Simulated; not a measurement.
C28H34⁻, a nanocrystal cut from hexagonal diamond. Charge -1, multiplicity 2. Geometry PBE-D4/def2-SVP, that of the neutral singlet; atoms count from 1.

```xyz
62

C    -1.754    2.997   -0.068
C    -2.558    2.082    0.860
C    -0.677    1.682    2.544
C    -1.668    1.027    1.541
C    -0.904    2.182   -1.056
C    -1.809    1.406   -2.060
C     1.020    1.914    0.664
C     0.768    1.434    2.112
C     0.029    1.180   -0.316
C    -0.864    0.194    0.503
C    -1.586   -0.102   -1.932
C    -1.810   -0.585   -0.486
C     1.071   -0.074    2.179
C     0.074   -0.834    1.232
C    -0.767   -1.861    2.011
C    -1.556   -2.098   -0.374
C    -1.779   -2.565    1.071
C     2.484    1.647    0.287
C     0.822    0.356   -1.362
C    -0.138   -0.420   -2.326
C     2.743    0.134    0.336
C     2.534   -0.327    1.788
C     1.773   -0.632   -0.641
C     0.863   -1.606    0.148
C     0.153   -1.926   -2.251
C    -0.107   -2.378   -0.806
C     2.565   -1.429   -1.690
C     1.611   -2.201   -2.641
H    -2.433    3.673   -0.630
H    -1.101    3.664    0.534
H    -3.080    2.680    1.638
H    -3.362    1.577    0.284
H    -0.867    2.774    2.623
H    -0.824    1.270    3.564
H    -2.339    0.331    2.088
H    -0.248    2.882   -1.618
H    -2.878    1.648   -1.884
H    -1.591    1.718   -3.103
H     0.835    3.008    0.618
H     1.461    1.973    2.794
H    -2.281   -0.648   -2.608
H    -2.868   -0.393   -0.205
H     0.905   -0.418    3.222
H    -1.282   -1.369    2.861
H    -0.069   -2.595    2.468
H    -2.254   -2.634   -1.054
H    -2.823   -2.335    1.371
H    -1.673   -3.669    1.128
H     3.156    2.167    1.004
H     2.720    2.065   -0.712
H     1.431    1.059   -1.968
H     0.029   -0.076   -3.370
H     3.790   -0.073    0.029
H     3.206    0.246    2.463
H     2.806   -1.394    1.918
H     1.507   -2.349    0.659
H    -0.533   -2.467   -2.939
H     0.086   -3.470   -0.730
H     3.213   -0.727   -2.258
H     3.251   -2.126   -1.162
H     1.773   -1.897   -3.696
H     1.806   -3.293   -2.597
```

Single mean-field runs in def2-SVP are fitted with def2-universal-jkfit. The highest occupied level of the charge -1 doublet lies above zero (up to 3.27 eV). By energy differences it is unbound by 2.12 eV (vertical, against the charge 0 singlet, at PBE0-D4/def2-SVP) and held by the finite basis.

Estimate the Mulliken populations of the heavy atoms from the PBE0/def2-SVP orbitals of the program.


```
atom  charge (e)  spin (α − β)
  C1        0.05         -0.01
  C2        0.05         -0.02
  C3        0.19         -0.01
  C4       -0.07          0.01
  C5       -0.06          0.00
  C6        0.19         -0.02
  C7       -0.05         -0.01
  C8       -0.06         -0.01
  C9       -0.20          0.00
 C10       -0.19          0.00
 C11        0.00         -0.01
 C12        0.03         -0.01
 C13       -0.05         -0.01
 C14       -0.25          0.00
 C15        0.14         -0.02
 C16       -0.01         -0.02
 C17        0.13         -0.02
 C18        0.23         -0.02
 C19        0.12         -0.01
 C20       -0.01         -0.02
 C21       -0.11          0.00
 C22        0.23         -0.03
 C23       -0.30          0.00
 C24        0.09         -0.01
 C25        0.00         -0.02
 C26        0.02         -0.03
 C27        0.14         -0.01
 C28        0.11         -0.01
```
Mulliken values depend strongly on the basis.

Where does the spin sit?

Summed by element: C -0.33, H 1.33, of 1 unpaired in all. Largest on single atoms: H58 0.09, H52 0.08, H56 0.08.

And the Mayer bond orders between heavy atoms (over 0.3)?

C1–C2 1.07 (1.53 Å); C1–C5 1.06 (1.54 Å); C2–C4 1.07 (1.54 Å); C3–C4 1.03 (1.55 Å); C3–C8 1.07 (1.53 Å); C4–C10 0.99 (1.56 Å); C5–C6 1.03 (1.56 Å); C5–C9 1.01 (1.56 Å); C6–C11 1.08 (1.53 Å); C7–C8 1.04 (1.55 Å); C7–C9 0.92 (1.58 Å); C7–C18 1.10 (1.54 Å); C8–C13 1.04 (1.54 Å); C9–C10 0.96 (1.56 Å); C9–C19 1.04 (1.55 Å); C10–C12 0.92 (1.57 Å); C10–C14 0.99 (1.57 Å); C11–C12 1.03 (1.54 Å); C11–C20 1.03 (1.53 Å); C12–C16 1.04 (1.54 Å); C13–C14 0.92 (1.57 Å); C13–C22 1.10 (1.54 Å); C14–C15 1.05 (1.54 Å); C14–C24 1.04 (1.55 Å); C15–C17 1.09 (1.55 Å); C16–C17 1.08 (1.53 Å); C16–C26 1.04 (1.54 Å); C18–C21 1.10 (1.54 Å); C19–C20 0.97 (1.57 Å); C19–C23 1.03 (1.55 Å); C20–C25 1.03 (1.54 Å); C21–C22 1.10 (1.54 Å); C21–C23 0.92 (1.58 Å); C23–C24 1.02 (1.55 Å); C23–C27 1.06 (1.54 Å); C24–C26 0.96 (1.56 Å); C25–C26 1.03 (1.54 Å); C25–C28 1.09 (1.53 Å); C27–C28 1.09 (1.55 Å).
